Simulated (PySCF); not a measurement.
SMILES C(CC[CH2])CC(C)=O, doublet (GFN2-xTB optimised geometry):

```
21

C      1.587    -1.980     0.000
C      0.842    -0.710     0.000
C     -0.628    -0.885     0.386
C     -1.442     0.403     0.270
C     -1.052     1.455     1.305
C     -1.910     2.699     1.214
C     -1.751     3.648     2.378
O     -2.659     2.917     0.297
H      1.073    -2.917    -0.092
H      2.659    -1.980     0.000
H      0.882    -0.249    -1.002
H      1.336     0.000     0.672
H     -1.071    -1.637    -0.270
H     -0.687    -1.263     1.409
H     -1.325     0.827    -0.729
H     -2.501     0.170     0.399
H     -0.016     1.770     1.157
H     -1.127     1.047     2.316
H     -2.173     4.618     2.132
H     -2.289     3.242     3.233
H     -0.705     3.753     2.655
```

Computed with unrestricted PBE0/def2-SVP in PySCF.

Problem. What are the frontier orbital energies (α orbitals alone; a β orbital can be the lowest empty one) and the dipole moment?

Solution. HOMO-2 -9.07 eV, HOMO-1 -7.07 eV, HOMO -5.92 eV, LUMO -0.11 eV, LUMO+1 1.61 eV; dipole moment 2.48 D.

On the same geometry unrestricted PBE/def2-SVP run with PySCF gives HOMO-2 -7.65 eV, HOMO-1 -5.41 eV, HOMO -4.47 eV, LUMO -1.27 eV, LUMO+1 0.76 eV; dipole moment 2.28 D.

Meta-Löwdin charges at PBE0/def2-SVP: C1 -0.23, C2 -0.17, C3 -0.17, C4 -0.17, C5 -0.22, C6 0.38, C7 -0.35, O8 -0.40, H9 0.10, H10 0.10, H11 0.10, H12 0.09, H13 0.09, H14 0.09, H15 0.10, H16 0.10, H17 0.11, H18 0.10, H19 0.12, H20 0.12, H21 0.11.
